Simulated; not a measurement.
Reactions of C$_{2}$H$_{5}$AlO, SMILES `[OH][Al]1[CH2][CH2]1`.

Calculated with an electronic-structure code (gas phase, PBE0-D4/def2-TZVP geometries, no zero-point term in ΔE). CCSD(T)/CBS adds triple-zeta CCSD(T) − MP2 to the extrapolated MP2 energy (def2 sets, frozen cores). This one scheme is used for every species. DFT in def2-TZVPP. def2 core potentials past Kr. For Br, I, Ti, V outer-core shells are correlated without core-valence functions, which leaves a few kJ/mol of doubt a bond. Scalar relativity is left out up to krypton. One conformer a species, not always the lowest. Close contacts that the SMILES don't draw, and that count in the energies: Al···I 2.87 Å in `I[CH2][Al]1[CH2][CH2]1`.

```csv
reaction,r2SCAN-D4 (kJ/mol),CCSD(T)/CBS(def2) (kJ/mol)
`[OH][Al]1[CH2][CH2]1` + `[NH]=[V]([NH2])([NH2])[Cl]` → `[NH2][Al]1[CH2][CH2]1` + `[NH]=[V]([NH2])([OH])[Cl]`,-6,1
`[OH][Al]1[CH2][CH2]1` + `N=C[SiH2]CBr` → `N=[CH][Al]1[CH2][CH2]1` + `O[SiH2]CBr`,36,38
`[OH][Al]1[CH2][CH2]1` + `O[Si]Br` → `[Br][Al]1[CH2][CH2]1` + `O[Si]O`,-37,-38
`[OH][Al]1[CH2][CH2]1` + `CSBCl` → `[Cl][Al]1[CH2][CH2]1` + `CSBO`,-62,-60
`[OH][Al]1[CH2][CH2]1` + `OB(O)CI` → `I[CH2][Al]1[CH2][CH2]1` + `OB(O)O`,-19,-14
`[OH][Al]1[CH2][CH2]1` + `[Cl][Ti]([Cl])([Cl])[I]` → `[I][Al]1[CH2][CH2]1` + `[OH][Ti]([Cl])([Cl])[Cl]`,-16,-10
`[OH][Al]1[CH2][CH2]1` + `F[CH2][AlH][SiH3]` → `[SiH3][AlH][Al]1[CH2][CH2]1` + `OCF`,95,112
```

Largest T1 diagnostic: 0.031, for `[NH]=[V]([NH2])([NH2])[Cl]`, so its coupled-cluster energy is less sure.

Wall-clock times of runs on species here (4 to 13 atoms): PBE0-D4/def2-TZVPP single point (22 runs), 0.6 to 9.6 s each; PBE0-D4/def2-TZVP vibrational analysis (19 runs), 16 s to 3.7 min each. They ran on 2 to 4 threads of various AMD EPYC, Arm Neoverse and Intel Xeon processors (where recorded). Some hosts were shared with other jobs. The program was a development build.
